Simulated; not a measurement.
## A barrier at the coupled-cluster level

Start structure (CH₉ClSi₂, singlet), relaxed at PBE0-D4/def2-TZVP:

| atom | x (Å) | y (Å) | z (Å) |
| --- | --- | --- | --- |
| Si1 | -1.3688 | -1.5846 | -1.4566 |
| Cl2 | 0.6167 | -2.0797 | -1.2501 |
| H3 | -1.8599 | -2.1848 | -2.7185 |
| H4 | -1.4806 | -0.1093 | -1.5108 |
| H5 | -2.1148 | -2.1261 | -0.2994 |
| Si6 | 0.5445 | 0.5247 | 1.6018 |
| C7 | 1.0398 | 1.5520 | 0.1202 |
| H8 | 1.6109 | -0.4461 | 1.9631 |
| H9 | -0.7049 | -0.2375 | 1.3248 |
| H10 | 0.2866 | 1.3975 | 2.7800 |
| H11 | 1.2473 | 0.9125 | -0.7399 |
| H12 | 1.9389 | 2.1327 | 0.3381 |
| H13 | 0.2442 | 2.2490 | -0.1527 |

The step: CH₆Si ([CH3][SiH3]) + SiH₃Cl ([SiH3][Cl]) → CH₆Si ([CH3][SiH3]) + SiH₃Cl ([SiH3][Cl]); bonds formed: Si1–C7, Cl2–Si6; bonds broken: Si1–Cl2, Si6–C7. Computed with an electronic-structure code (basis: def2-TZVPP and def2-QZVPP); correlated methods freeze the cores. Extrapolation: Hartree–Fock as exp(−7.88 √X), correlation as X^−2.97. Energies below are by CCSD(T) at an estimated basis limit (MP2 extrapolated from triple and quadruple zeta, plus CCSD(T) − MP2 in triple zeta).

(1) What are the electronic barrier and the energy of the step, from the start structure to the end structure? (Judge from chemistry; the value comes from the calculation.)

No T1 diagnostic of these runs exceeds 0.011.

## Answers

(1) By the calculation: Barrier 63.16 kcal/mol; step energy 0.00 kcal/mol (both ends alike: a degenerate step); reverse barrier, their difference, 63.16 kcal/mol. Barrier and step energy count from the start structure, the reverse barrier from the end structure.

The saddle point: One imaginary mode of 253i cm⁻¹.
```
   pair  start (Å)  saddle (Å)  end (Å)
 Si1–C7       4.26        2.06     1.87
Cl2–Si6       3.86        2.51     2.06
Si1–Cl2       2.06        2.51     3.86
 Si6–C7       1.87        2.06     4.26
```

Zero-point energy (harmonic, PBE0-D4): ZPE is 55.21 kcal/mol at the start and 56.34 kcal/mol at the saddle, so the barrier goes from 63.16 to 64.29 kcal/mol.

Ligand swaps between two centres remove the fluorinated layer in thermal atomic layer etching, and scramble precursors in the gas phase.

Labels in which every atom is bracketed show which atoms are joined, not bond orders.

For scale, one of the runs: CCSD(T)/def2-TZVPP, 283 basis functions, launched by `dft run in.yaml --threads 8 --pin off --events-out ev --progress --plain --max-ram 19148MiB`. Hardware: 8 CPU threads of an Arm Neoverse V1, shared host. Wall time 110 s; peak host memory 7.5 GiB.
